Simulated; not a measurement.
Results of a calculation; reference values are marked as such.
Ionisation ladder of dubnium, from Db2+ to Db13+. Each ion is in the ground configuration listed by NIST, and IE = E(next ion) - E(this ion). Level of theory: Dirac Kohn-Sham, PBEsol, spin-unpolarised, spherical densities, point nucleus; open shells fill j = l - 1/2 first (a radial shooting solver on a logarithmic mesh with Libxc functionals).

species,configuration,"IE, Delta-SCF (eV)",-e(HOMO) (eV),HOMO,"IE, NIST (eV)",kind,error (eV)
Db2+,[Rn] 5f14 6d2 7s1,24.362,19.310,6d3/2,23,theory,+1.262
Db3+,[Rn] 5f14 6d2,33.443,28.022,6d3/2,33,theory,+0.443
Db4+,[Rn] 5f14 6d1,44.823,39.005,6d3/2,43,theory,+1.823
Db5+,[Rn] 5f14,84.734,74.646,5f7/2,86,theory,-1.266
Db6+,[Rn] 5f13,105.61,95.002,5f7/2,99,theory,+6.7
Db7+,[Rn] 5f12,127.48,116.39,5f7/2,126,theory,+1.5
Db8+,[Rn] 5f11,150.26,136.07,6p3/2,145,theory,+5.2
Db9+,[Rn] 5f10,173.89,154.87,6p3/2,172,theory,+1.9
Db10+,[Rn] 5f9,198.32,174.26,6p3/2,196,theory,+2.3
Db11+,[Rn] 5f8,223.51,194.20,6p3/2,221,theory,+2.6
Db12+,[Rn] 5f7,249.42,214.68,6p3/2,254,theory,-4.6
Db13+,[Rn] 5f6,280.73,235.67,6p3/2,274,theory,+6.7

Reference values: NIST Atomic Spectra Database (exp. = measured, semi-emp. = semi-empirical, theory = theoretical value adopted there). Errors are taken from the NIST values before rounding. The ionisation energy per charge of the ion left behind rises most, in proportion, at Db5+ ([Rn] 5f14), from 8.965 to 14.122 eV. Spin polarisation and multiplet splitting are left out, so open shells lie too high by an amount that depends on their filling.

Beside tabulated values, note that spin-unpolarised runs miss the spin-polarisation part of the exchange energy of open shells.

Run times: 13 timed runs behind this took 0.26 to 5.4 s of wall time each (median 0.28 s), on one thread (processor not recorded).
